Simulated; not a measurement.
Reactions of C$_{2}$H$_{9}$ClGeSi, SMILES `C[CH2][GeH]([SiH3])[Cl]`.

Calculated with an electronic-structure code (gas phase, PBE0-D4/def2-TZVP geometries, no zero-point term in ΔE). CCSD(T)/CBS adds triple-zeta CCSD(T) − MP2 to the extrapolated MP2 energy (def2 sets, frozen cores). This one scheme is used for every species. Functionals use def2-TZVPP. Elements past krypton have def2 core potentials. For Ge, In, Se, Sn outer-core shells are correlated without core-valence functions, which leaves a few kJ/mol of doubt a bond. Scalar relativity is left out up to krypton. One conformer a species, not always the lowest.

```json
{"reaction": "`C[CH2][GeH]([SiH3])[Cl]` + `[CH3][Sn][OH]` → `C[O][Sn][CH3]` + `[CH3][GeH]([SiH3])[Cl]`", "CCSD(T)/CBS(def2) (kcal/mol)": "12.6"}
{"reaction": "`C[CH2][GeH]([SiH3])[Cl]` + H₂ → `C[CH2][GeH2][Cl]` + SiH₄", "CCSD(T)/CBS(def2) (kcal/mol)": "?"}
{"reaction": "`C[CH2][GeH]([SiH3])[Cl]` + H₂ → `C[CH2][GeH2][SiH3]` + HCl", "CCSD(T)/CBS(def2) (kcal/mol)": "?"}
{"reaction": "`C[CH2][GeH]([SiH3])[Cl]` → `C[CH2][Ge][Cl]` + SiH₄", "CCSD(T)/CBS(def2) (kcal/mol)": "29.8"}
{"reaction": "`C[CH2][GeH]([SiH3])[Cl]` + `[F][In]([F])[SeH]` → `C[Se][In]([F])[F]` + `[CH3][GeH]([SiH3])[Cl]`", "CCSD(T)/CBS(def2) (kcal/mol)": "0.3"}
{"reaction": "`C[CH2][GeH]([SiH3])[Cl]` + `[OH][Zn][O][SiH3]` → `[SiH3][O][Zn][O][SiH3]` + `C[CH2][GeH2][Cl]`", "CCSD(T)/CBS(def2) (kcal/mol)": "-20.9"}
{"reaction": "`C[CH2][GeH]([SiH3])[Cl]` → `[SiH3][GeH2][Cl]` + ethylene", "CCSD(T)/CBS(def2) (kcal/mol)": "33.9"}
{"reaction": "`C[CH2][GeH]([SiH3])[Cl]` + H₂ → `[CH3][GeH]([SiH3])[Cl]` + CH₄", "CCSD(T)/CBS(def2) (kcal/mol)": "?"}
{"reaction": "`C[CH2][GeH]([SiH3])[Cl]` + H–F → `C[CH2][GeH]([F])[Cl]` + SiH₄", "CCSD(T)/CBS(def2) (kcal/mol)": "-11.4"}
{"reaction": "`C[CH2][GeH]([SiH3])[Cl]` + `S[SiH]1CO1` → `[SiH3]S[SiH]1CO1` + `C[CH2][GeH2][Cl]`", "CCSD(T)/CBS(def2) (kcal/mol)": "-10.3"}
```

Q: Fill in the missing values. (An estimate is asked.)

A: Computed: `C[CH2][GeH]([SiH3])[Cl]` + H₂ → `C[CH2][GeH2][Cl]` + SiH₄: -0.3 kcal/mol; `C[CH2][GeH]([SiH3])[Cl]` + H₂ → `C[CH2][GeH2][SiH3]` + HCl: +15.1 kcal/mol; `C[CH2][GeH]([SiH3])[Cl]` + H₂ → `[CH3][GeH]([SiH3])[Cl]` + CH₄: -17.4 kcal/mol.

Largest T1 diagnostic: 0.017, for `C[O][Sn][CH3]`.

Wall-clock times of runs on species here (2 to 14 atoms): PBE0-D4/def2-TZVPP single point (21 runs), 0.05 to 14 s each on 2 to 4 threads, plus one NVIDIA H100 GPU for 2 of the runs; CCSD(T)/def2-TZVPP single point (19 runs), 0.1 s to 4.2 min each on 2 to 4 threads, plus one NVIDIA H100 GPU for 6 of the runs; PBE0-D4/def2-TZVP relaxation (21 runs), 0.15 to 76 s each on 2 to 4 threads, plus one NVIDIA H100 GPU for 5 of the runs; PBE0-D4/def2-TZVP vibrational analysis (17 runs), 0.15 s to 3.4 min each on 2 to 4 threads, plus one NVIDIA H100 GPU for 2 of the runs. They ran on various AMD EPYC, Arm Neoverse and Intel Xeon processors (where recorded). Some hosts and some GPUs were shared with other jobs. The program was a development build.
